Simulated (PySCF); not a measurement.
C₂H₈GaNSi.
Bonds: C1–Si2, Si2–C3, C3–N4 (triple), N4–Ga5. Hydrogens: H6, H7, H8 on C1; H9, H10 on Si2; H11, H12, H13 on Ga5.
Bond orders are those of one Lewis drawing.

Method: PBE0-D3(BJ)/def2-SVP geometry optimisation, gas phase in PySCF 2.14.0; density fitting, grid level 1; the optimiser is geomeTRIC in internal coordinates, started from a UFF structure with every atom displaced at random (about 0.03 Å).

Step 0: E = -63920.3609 eV
```
atom  x, y, z in Å  |  force x, y, z in eV/Å
C1      2.5924   -0.7368   -0.0537   -3.347   3.854  -2.047
Si2     1.3473    0.0416    1.1963    1.929  -0.272   0.365
C3     -0.3546    0.1988    0.4545   27.486  -3.192  13.491
N4     -1.2508    0.3082    0.0086  -27.070   3.196 -13.330
Ga5    -3.0644    0.4351   -0.7586   -2.453   1.048  -0.683
H6      3.5330   -0.7379    0.3678    2.532  -0.373   1.178
H7      2.1992   -1.6682   -0.3763   -0.094  -1.349  -0.481
H8      2.6182    0.0254   -0.9653    0.026  -1.650   1.566
H9      1.8367    1.3997    1.6716   -0.469  -0.352  -0.351
H10     1.3019   -0.8400    2.4035   -0.417   0.077  -0.114
H11    -4.0404    1.2500    0.3143    0.910  -0.364  -0.224
H12    -3.6432   -1.0116   -0.9679    0.436  -0.337   0.118
H13    -3.0447    1.2837   -2.1511    0.532  -0.286   0.512
```

Step 1: E = -63922.8034 eV
```
atom  x, y, z in Å  |  force x, y, z in eV/Å
C1      2.5529   -0.6936   -0.0690   -0.524   0.530   0.083
Si2     1.3935    0.0386    1.2130    0.569  -0.312   0.168
C3     -0.3176    0.2052    0.4709    6.265  -0.643   2.946
N4     -1.3092    0.3203   -0.0088   -5.906   0.619  -2.804
Ga5    -3.1609    0.4556   -0.7898   -1.170   0.180  -0.401
H6      3.5640   -0.7346    0.3574    0.037  -0.265  -0.001
H7      2.1855   -1.6688   -0.4142    0.217  -0.129   0.075
H8      2.5821   -0.0126   -0.9291    0.054   0.022  -0.158
H9      1.8020    1.3951    1.6509   -0.085   0.135  -0.072
H10     1.2605   -0.8309    2.4131   -0.162  -0.014  -0.033
H11    -3.9568    1.2458    0.3314    0.209  -0.017   0.127
H12    -3.5973   -1.0556   -0.9581    0.235  -0.068   0.051
H13    -2.9682    1.2834   -2.1241    0.261  -0.039   0.019
```

Step 2: E = -63923.0497 eV
```
atom  x, y, z in Å  |  force x, y, z in eV/Å
C1      2.5288   -0.6756   -0.0777   -0.017   0.136  -0.074
Si2     1.4051    0.0356    1.2248    0.037   0.018   0.105
C3     -0.3136    0.2083    0.4821    1.774  -0.152   0.783
N4     -1.3380    0.3220   -0.0060   -1.419   0.125  -0.628
Ga5    -3.2254    0.4635   -0.8125   -0.399   0.046  -0.156
H6      3.5468   -0.7586    0.3344   -0.018  -0.077  -0.038
H7      2.1822   -1.6643   -0.4114    0.049  -0.026   0.043
H8      2.5663   -0.0069   -0.9527    0.009  -0.033   0.037
H9      1.7822    1.4126    1.6453   -0.021  -0.006  -0.031
H10     1.2289   -0.8339    2.4186   -0.020  -0.019  -0.024
H11    -3.9238    1.2502    0.3673    0.003  -0.009   0.009
H12    -3.5285   -1.0830   -0.9468    0.010   0.015  -0.013
H13    -2.8805    1.2781   -2.1217    0.013  -0.018  -0.013
```

Step 3: E = -63923.0773 eV
```
atom  x, y, z in Å  |  force x, y, z in eV/Å
C1      2.5348   -0.6712   -0.0782    0.053  -0.032   0.018
Si2     1.4212    0.0385    1.2344   -0.049   0.022   0.009
C3     -0.3010    0.2130    0.4938    0.241   0.000   0.060
N4     -1.3398    0.3232    0.0055   -0.051  -0.017   0.024
Ga5    -3.2606    0.4675   -0.8237   -0.135   0.021  -0.066
H6      3.5558   -0.7752    0.3216   -0.011   0.003  -0.006
H7      2.1892   -1.6637   -0.4026   -0.021   0.002   0.011
H8      2.5741   -0.0092   -0.9548   -0.005   0.021  -0.020
H9      1.7911    1.4180    1.6489    0.007   0.000   0.000
H10     1.2360   -0.8371    2.4216    0.012  -0.014  -0.006
H11    -3.9494    1.2494    0.3636   -0.011  -0.006  -0.007
H12    -3.5381   -1.0822   -0.9595   -0.016   0.004  -0.011
H13    -2.8827    1.2768   -2.1270   -0.013  -0.005  -0.006
```

**Question.** Estimate the geometry and energy of step 4. (The exact step hangs on the optimiser's Hessian estimate; all steps are aligned on step 3, rigid shifts and turns removed.)

**Answer.** E = -63923.0807 eV, largest force 0.249 eV/Å
```
atom  x, y, z in Å  |  force x, y, z in eV/Å
C1      2.5400   -0.6710   -0.0768    0.041  -0.017  -0.009
Si2     1.4309    0.0413    1.2385   -0.033   0.016  -0.002
C3     -0.2920    0.2153    0.4999   -0.128   0.035  -0.098
N4     -1.3358    0.3222    0.0143    0.205  -0.043   0.136
Ga5    -3.2733    0.4683   -0.8284   -0.079   0.010  -0.048
H6      3.5618   -0.7814    0.3187   -0.005   0.012  -0.001
H7      2.1875   -1.6630   -0.3959   -0.018   0.009  -0.003
H8      2.5784   -0.0098   -0.9556   -0.005  -0.011   0.012
H9      1.8029    1.4203    1.6531    0.003  -0.005   0.004
H10     1.2484   -0.8394    2.4225    0.009  -0.004   0.000
H11    -3.9691    1.2474    0.3559    0.004  -0.003   0.005
H12    -3.5552   -1.0798   -0.9717    0.003   0.000   0.001
H13    -2.8937    1.2775   -2.1310    0.005  -0.001   0.002
```

The energy changes by -0.0034 eV. The first-order estimate −F·Δx gives -0.0057 eV and the mean of the old and new forces, exact on a quadratic surface, -0.0035 eV. The step makes an angle of 66° with the force vector and moves no atom by more than 0.021 Å.

The cost below is that of the whole optimisation. Time: 85 s; peak memory 0.53 GiB. Hardware: one thread of an Arm Neoverse V1, shared host.
